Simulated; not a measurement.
## Abstraction of F: GeH2(CH3)F + C4H9 → GeH2(CH3) + C4H9F

Species: GeH2(CH3)F, singlet; C4H9 (2-butyl radical) `C[CH]CC`, doublet; GeH2(CH3), doublet; C4H9F (2-fluorobutane) `CCC(C)F`, singlet. A radical takes F: the energy is the difference in strength between the Ge–F bond broken and the C–F bond made.

Shapes, held fixed at every level: PBE0-D4/def2-TZVP. Flexible molecules stand in one conformer, not always the lowest. Programs: an electronic-structure code. The zero-point and thermal change to 298 K, harmonic and unscaled (PBE0-D4/def2-TZVP), is +7.0 kJ/mol.

Question: Estimate ΔH(298 K) of this reaction.

Answer: The highest level, CCSD(T)/def2-TZVPP, gives ΔH(298 K) = +64.4 kJ/mol; the levels span +53.6 to +67.7. The column of differences is taken from that level and isn't an error. No measured value is set beside it here. Open shells run unrestricted unless RO is named. Relativity is left out for Ge unless named. Correlated rows may include outer-core shells of Ge, which these sets cover unevenly.

```json
{"level": "PBE-D4/def2-TZVPP", "kind": "GGA", "ΔH(298 K) (kJ/mol)": "+58.3", "less CCSD(T)/def2-TZVPP": "-6.1"}
{"level": "PBE0-D4/def2-TZVPP", "kind": "global hybrid", "ΔH(298 K) (kJ/mol)": "+61.8", "less CCSD(T)/def2-TZVPP": "-2.6"}
{"level": "wB97X-V/def2-TZVPP", "kind": "range-separated hybrid", "ΔH(298 K) (kJ/mol)": "+65.6", "less CCSD(T)/def2-TZVPP": "+1.2"}
{"level": "MP2/def2-SVP", "kind": "perturbation theory", "ΔH(298 K) (kJ/mol)": "+53.6", "less CCSD(T)/def2-TZVPP": "-10.8"}
{"level": "MP2/def2-TZVPP", "kind": "perturbation theory", "ΔH(298 K) (kJ/mol)": "+63.8", "less CCSD(T)/def2-TZVPP": "-0.6"}
{"level": "CCSD/def2-SVP", "kind": "coupled cluster or CI", "ΔH(298 K) (kJ/mol)": "+55.4", "less CCSD(T)/def2-TZVPP": "-9.0"}
{"level": "CCSD/def2-TZVPP", "kind": "coupled cluster or CI", "ΔH(298 K) (kJ/mol)": "+67.7", "less CCSD(T)/def2-TZVPP": "+3.3"}
{"level": "CCSD(T)/def2-TZVPP", "kind": "coupled cluster or CI", "ΔH(298 K) (kJ/mol)": "+64.4", "less CCSD(T)/def2-TZVPP": "0.0"}
```

Wall times with 7 to 14 atoms in the input: PBE-D4/def2-TZVPP single point (4 runs), 1.9 to 3.9 s each; PBE0-D4/def2-TZVPP single point (4 runs), 2.1 to 4.7 s each; CCSD(T)/def2-SVP single point (4 runs), 2.8 to 15 s each; wB97X-V/def2-TZVPP single point (4 runs), 6.5 to 12 s each; PBE0-D4/def2-TZVP vibrational analysis (4 runs), 59 s to 3.2 min each; CCSD(T)/def2-TZVPP single point (4 runs), 52 s to 24 min each. They ran on 2 to 4 threads of Arm Neoverse V1 (where recorded). This isn't a like-for-like benchmark. Some hosts were shared, so the times are rough. The program was a development build.
